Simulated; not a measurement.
Ho+, 66 electrons, occupied as [Xe] 4f11 6s1. Method: Dirac Kohn-Sham, Wu-Cohen GGA, spin-unpolarised, spherical densities, finite nucleus; open shells are shared between the two j in proportion to 2j + 1; Fermi nuclear charge, rms radius 5.2022 fm; computed with a radial shooting solver on a logarithmic mesh with Libxc functionals.

Unscreened Slater integrals over Kohn-Sham orbitals (hartree). Large and small components are both included.

integral            value
F0(6s1/2,6s1/2)   0.24631
F0(6s1/2,4f7/2)   0.32060
G3(6s1/2,4f7/2)  0.012583
F0(6s1/2,4f5/2)   0.32105
G3(6s1/2,4f5/2)  0.012024
F0(6s1/2,5p3/2)   0.30604
G1(6s1/2,5p3/2)  0.026064
F0(4f7/2,4f7/2)    1.1095
F2(4f7/2,4f7/2)   0.50926
F4(4f7/2,4f7/2)   0.31626
F6(4f7/2,4f7/2)   0.22664
F0(4f7/2,4f5/2)    1.1210
F2(4f7/2,4f5/2)   0.51541
F4(4f7/2,4f5/2)   0.32024
G2(4f7/2,4f5/2)   0.51413
G4(4f7/2,4f5/2)   0.31948
G6(4f7/2,4f5/2)   0.22900
F0(4f7/2,5p3/2)   0.69535
F2(4f7/2,5p3/2)   0.23513
G2(4f7/2,5p3/2)   0.12905
G4(4f7/2,5p3/2)  0.097183
F0(4f5/2,4f5/2)    1.1328
F2(4f5/2,4f5/2)   0.52180
F4(4f5/2,4f5/2)   0.32438
F0(4f5/2,5p3/2)   0.69860
F2(4f5/2,5p3/2)   0.23322
G2(4f5/2,5p3/2)   0.12541
G4(4f5/2,5p3/2)  0.094915
F0(5p3/2,5p3/2)   0.58109
F2(5p3/2,5p3/2)   0.31098

Run time: the calculation behind this took 0.18 s of wall time on one thread (processor not recorded).
